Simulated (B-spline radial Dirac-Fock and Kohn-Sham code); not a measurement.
Method: one-electron (LDA, Dirac) transition rates at Dirac-Fock energies. Computed with a radial finite-basis atomic code. Free neutral atoms.

Problem. Order these holes by fluorescence yield, smallest first.
A. Cd L3 (2p3/2)
B. Md L2 (2p1/2)
C. Zr L2 (2p1/2)
D. Rg M4 (3d3/2)
E. Np M5 (3d5/2)

Solution. C (0.0302), E (0.0469), A (0.0615), D (0.0954), B (0.538).
